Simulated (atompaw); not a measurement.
## What the settings do to the PAW (atompaw) potential of In (Z = 49)

Base potential:

```
Element                 : indium
Generator               : atompaw 4.2.0.5
Type                    : PAW
Functional              : LDA (PW92)
Relativity              : scalar-relativistic
Frozen core             : [Ar] 3d10
Valence charge          : 21
Reference configuration : 4s2 4p6 4d10 5s2 5p1
Partial waves           : 4s (bound): rc 1.40 bohr; 5s (bound): rc 1.20 bohr; 4p (bound): rc 1.05 bohr; 5p (bound): rc 1.60 bohr; 4d (bound): rc 1.70 bohr; 4d channel at -0.9 Ry: rc 1.70 bohr
Local potential         : troulliermartins scheme with l = 3 at 0.5 Ry, radius 1.20 bohr
Core correction         : smooth core density matched at 0.95 bohr
Augmentation charge     : sinc compensation charge, radius 1.45 bohr; PAW radius 1.70 bohr; waves and projectors: custom polynom2 7 10 vanderbiltortho
```

All-electron outer shells of the reference configuration (LDA (PW92), scalar-relativistic, ld1.x):

```json
{"shell": "3p", "level (eV)": "-648.73", "outermost node (bohr)": "0.14", "outermost maximum (bohr)": "0.31"}
{"shell": "3d", "level (eV)": "-433.01", "outermost node (bohr)": "–", "outermost maximum (bohr)": "0.26"}
{"shell": "4s", "level (eV)": "-119.47", "outermost node (bohr)": "0.41", "outermost maximum (bohr)": "0.77"}
{"shell": "4p", "level (eV)": "-78.05", "outermost node (bohr)": "0.42", "outermost maximum (bohr)": "0.82"}
{"shell": "4d", "level (eV)": "-18.72", "outermost node (bohr)": "0.40", "outermost maximum (bohr)": "0.94"}
{"shell": "5s", "level (eV)": "-8.48", "outermost node (bohr)": "1.02", "outermost maximum (bohr)": "2.13"}
{"shell": "5p", "level (eV)": "-2.70", "outermost node (bohr)": "1.14", "outermost maximum (bohr)": "2.85"}
```

Cutoffs, loose and tight: the cutoffs (Ry, on a coarse ladder) from which the occupation-weighted sum of valence levels, in a spherical-Bessel basis at the reference potential, stays within 10 and 1 mRy of its value at 400 Ry. They see the waves, projectors and local potential, not the compensation charge or the core. A dash means not determined.

A true bound ghost makes a file unfit for plane-wave use even where its test errors are small: the radial tests pick states by their node count and pass the ghost by.

| change | outcome | cutoff, loose | cutoff, tight | bound ghosts |
| --- | --- | --- | --- | --- |
| base | generated | over 300 Ry | over 300 Ry | s |
| local potential troulliermartins scheme with l = 3 at 0.5 Ry, radius 1.40 bohr | generated | over 300 Ry | over 300 Ry | s |
| core correction smooth core density matched at 1.56 bohr | generated | over 300 Ry | over 300 Ry | s |
| core [Kr] 4d10, valence charge 3; reference 5s2 5p1; waves now 5s (bound): rc 1.90 bohr; 5s channel at 3.4 Ry: rc 1.90 bohr; 5p (bound): rc 2.60 bohr; 5p channel at 2.65 Ry: rc 2.60 bohr; local potential troulliermartins scheme with l = 2 at 0.5 Ry, radius 2.45 bohr; core correction smooth core density matched at 1.90 bohr; augmentation sinc compensation charge, radius 2.60 bohr; PAW radius 2.60 bohr; waves and projectors: custom polynom2 7 10 vanderbiltortho | failed: atompaw: The overlap operator has at least one negative eigenvalue! | – | – | – |
| augmentation sinc compensation charge, radius 1.45 bohr; PAW radius 1.70 bohr; waves and projectors: custom rrkj gramschmidtortho | failed: atompaw: The overlap operator has at least one negative eigenvalue! | – | – | – |

(1) What comes out with this change to the base: wave 4p (bound): rc 1.05 bohr becomes 4p (bound): rc 1.32 bohr?

(2) What comes out with this change to the base: all radii scaled by about 1.24 (s 1.74, p 1.30, d 2.10 bohr); local potential troulliermartins scheme with l = 3 at 0.5 Ry, radius 1.48 bohr; augmentation sinc compensation charge, radius 1.80 bohr; PAW radius 2.10 bohr; waves and projectors: custom polynom2 7 10 vanderbiltortho; core correction smooth core density matched at 1.18 bohr?

Results:

(1) outcome: generated; cutoff, loose: 200 Ry; cutoff, tight: over 300 Ry; bound ghosts: s.

(2) outcome: generated; cutoff, loose: 200 Ry; cutoff, tight: over 300 Ry; bound ghosts: none.

Cost: 7 timed runs behind this (2 unconverged or failed) lasted 2.5 to 2.9 s of wall time each (median 2.9 s), on one thread (processor not recorded).
